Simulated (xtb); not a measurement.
xtb input (GFN2-xTB):

```bash
xtb mol.xyz --gfn 2 --ohess tight --chrg 1 --uhf 0
```
mol.xyz:
```
8

S      1.18088430    -1.81600220     0.13626262
Si     0.22228656     0.01158535     0.03120584
S     -2.05013119    -0.19446328    -0.55204072
Cl    -0.00906397     0.80066550     1.88251006
Cl     0.77889600     1.30652978    -1.44641414
H      1.49028645    -1.80508563    -1.17138123
H     -1.89394860    -1.01913021    -1.57290913
H     -2.33923205    -1.29000669     0.31129085
```

Output:

```
           -------------------------------------------------
          |                Calculation Setup                |
           -------------------------------------------------

           -------------------------------------------------
          |                 G F N 2 - x T B                 |
           -------------------------------------------------

        Reference                      10.1021/acs.jctc.8b01176
      * Hamiltonian:
        H0-scaling (s, p, d)           1.850000    2.230000    2.230000
        zeta-weighting                 0.500000
      * Dispersion:
        s8                             2.700000
        a1                             0.520000
        a2                             5.000000
        s9                             5.000000
      * Repulsion:
        kExp                           1.500000    1.000000
        rExp                           1.000000
      * Coulomb:
        alpha                          2.000000
        third order                    shell-resolved
        anisotropic                    true
        a3                             3.000000
        a5                             4.000000
        cn-shift                       1.200000
        cn-exp                         4.000000
        max-rad                        5.000000

          ...................................................
          :                      SETUP                      :
          :.................................................:
          :  # basis functions                  53          :
          :  # atomic orbitals                  48          :
          :  # shells                           18          :
          :  # electrons                        32          :
          :  max. iterations                   250          :
          :  Hamiltonian                  GFN2-xTB          :
          :  restarted?                      false          :
          :  GBSA solvation                  false          :
          :  PC potential                    false          :
          :  electronic temp.          300.0000000     K    :
          :  accuracy                    1.0000000          :
          :  -> integral cutoff          0.2500000E+02      :
          :  -> integral neglect         0.1000000E-07      :
          :  -> SCF convergence          0.1000000E-05 Eh   :
          :  -> wf. convergence          0.1000000E-03 e    :
          :  Broyden damping             0.4000000          :
          :  net charge                          1          :
          :  unpaired electrons                  0          :
          ...................................................

 iter      E             dE          RMSdq      gap      omega  full diag
   1    -18.4468639 -0.184469E+02  0.723E+00    5.24       0.0  T
   2    -18.4936953 -0.468314E-01  0.534E+00    4.23       1.0  T
   3    -18.5117488 -0.180534E-01  0.363E+00    4.32       1.0  T
   4    -18.5002751  0.114737E-01  0.300E+00    3.63       1.0  T
   5    -18.5291962 -0.289211E-01  0.180E+00    4.36       1.0  T
   6    -18.5460820 -0.168858E-01  0.624E-01    4.22       1.0  T
[...]
     1  16 S        2  14 Si                                      2.1198836 (max)
     2  14 Si       4  17 Cl                                      1.9611453
     2  14 Si       5  17 Cl                                      1.9705115
     1  16 S        6   1 H                                       1.3337134 (min)
Molecule has no symmetry elements
It seems to be the C1 point group
     3  16 S        7   1 H                                       1.3352581
     3  16 S        8   1 H                                       1.3345847

 * 3 distinct bonds (by element types)

   Z      Z             #   av. dist./Å        max./Å        min./Å
   1 H   16 S           3     1.3345187     1.3352581     1.3337134
  14 Si  16 S           1     2.1198836     2.1198836     2.1198836
  14 Si  17 Cl          2     1.9658284     1.9705115     1.9611453

           -------------------------------------------------
          |               Frequency Printout                |
           -------------------------------------------------
 projected vibrational frequencies (cm⁻¹)
eigval :       -0.00    -0.00    -0.00     0.00     0.00     0.00
eigval :       55.19    87.77    94.25   132.05   143.88   153.90
eigval :      203.10   220.54   400.82   438.56   466.46   603.45
eigval :      641.79   737.36  1116.30  2387.04  2411.79  2418.53
 reduced masses (amu)
   1: 31.64   2: 32.63   3: 32.39   4: 31.80   5: 34.08   6: 31.79   7:  2.01   8: 32.48
   9: 32.39  10: 31.76  11: 32.36  12: 30.77  13: 27.27  14:  3.96  15: 32.93  16:  2.22
  17:  5.59  18: 29.13  19: 27.46  20:  5.97  21:  2.00  22:  1.95  23:  1.86  24:  1.98
 IR intensities (km·mol⁻¹)
   1:  1.73   2:  2.63   3:  5.71   4:  3.05   5:  3.51   6:  2.92   7: 30.11   8:  2.11
   9:  0.68  10: 17.05  11: 15.35  12:  0.66  13: 62.78  14: 62.42  15:  4.43  16:  0.78
  17: 92.13  18: 63.78  19: 58.81  20: 29.91  21:  1.04  22: 36.07  23: 31.06  24: 34.54
 Raman intensities (Ä⁴*amu⁻¹)
   1:  0.00   2:  0.00   3:  0.00   4:  0.00   5:  0.00   6:  0.00   7:  0.00   8:  0.00
   9:  0.00  10:  0.00  11:  0.00  12:  0.00  13:  0.00  14:  0.00  15:  0.00  16:  0.00
  17:  0.00  18:  0.00  19:  0.00  20:  0.00  21:  0.00  22:  0.00  23:  0.00  24:  0.00
 output can be read by thermo (or use thermo option).
 writing <g98.out> molden fake output.
 recommended (thermochemical) frequency scaling factor: 1.0
           -------------------------------------------------
          |             Thermodynamic Functions             |
           -------------------------------------------------

c1  symmetry found (for desy threshold:  0.10E+00) used in thermo

          ...................................................
          :                      SETUP                      :
          :.................................................:
          :  # frequencies                          18      :
          :  # imaginary freq.                       0      :
          :  linear?                             false      :
          :  only rotor calc.                    false      :
          :  symmetry                               c1      :
          :  rotational number                       1      :
          :  scaling factor                  1.0000000      :
          :  rotor cutoff                   50.0000000 cm⁻¹ :
          :  imag. cutoff                  -20.0000000 cm⁻¹ :
          :.................................................:

    mode    ω/cm⁻¹     T·S(HO)/kcal·mol⁻¹    T·S(FR)/kcal·mol⁻¹   T·S(vib)
   ------------------------------------------------------------------------
       1     55.19    -1.37809 ( 59.75%)    -1.02708 ( 40.25%)    -1.23681
       2     87.77    -1.10586 ( 90.47%)    -0.88971 (  9.53%)    -1.08527
       3     94.25    -1.06438 ( 92.66%)    -0.86864 (  7.34%)    -1.05001
       4    132.05    -0.86940 ( 97.99%)    -0.76877 (  2.01%)    -0.86737
       5    143.88    -0.82041 ( 98.56%)    -0.74336 (  1.44%)    -0.81930
       6    153.90    -0.78219 ( 98.90%)    -0.72342 (  1.10%)    -0.78154
       7    203.10    -0.62756 ( 99.63%)    -0.64126 (  0.37%)    -0.62762
       8    220.54    -0.58279 ( 99.74%)    -0.61686 (  0.26%)    -0.58288
   ------------------------------------------------------------------------

   temp. (K)  partition function   enthalpy   heat capacity  entropy
                                   cal/mol     cal/K/mol   cal/K/mol   J/K/mol
 298.15  VIB  0.114E+04             4160.430     21.838     27.339
Note: The following floating-point exceptions are signalling: IEEE_UNDERFLOW_FLAG IEEE_DENORMAL
normal termination of xtb
         ROT  0.683E+06              888.752      2.981     29.679
         INT  0.779E+09             5049.182     24.819     57.017
         TR   0.207E+28             1481.254      4.968     41.213
         TOT                        6530.4363    29.7867    98.2298   410.9937

       T/K    H(0)-H(T)+PV         H(T)/Eh          T*S/Eh         G(T)/Eh
   ------------------------------------------------------------------------
    298.15    0.104069E-01    0.393687E-01    0.466722E-01   -0.730343E-02
   ------------------------------------------------------------------------

         :::::::::::::::::::::::::::::::::::::::::::::::::::::
         ::                  THERMODYNAMIC                  ::
         :::::::::::::::::::::::::::::::::::::::::::::::::::::
         :: total free energy         -18.515229708640 Eh   ::
         ::.................................................::
         :: total energy              -18.507926280504 Eh   ::
         :: zero point energy           0.028961825997 Eh   ::
         :: G(RRHO) w/o ZPVE           -0.036265254132 Eh   ::
         :: G(RRHO) contrib.           -0.007303428135 Eh   ::
         :::::::::::::::::::::::::::::::::::::::::::::::::::::

optimized geometry written to: xtbopt.xyz

           -------------------------------------------------
          | TOTAL ENERGY              -18.507926280504 Eh   |
          | TOTAL ENTHALPY            -18.468557541901 Eh   |
          | TOTAL FREE ENERGY         -18.515229708640 Eh   |
          | GRADIENT NORM               0.000360214653 Eh/α |
          | HOMO-LUMO GAP               3.836399111073 eV   |
           -------------------------------------------------

------------------------------------------------------------------------
------------------------------------------------------------------------
 total:
 SCF:
 ANC optimizer:
 analytical hessian:
```

It need not be the lowest isomer of its formula.
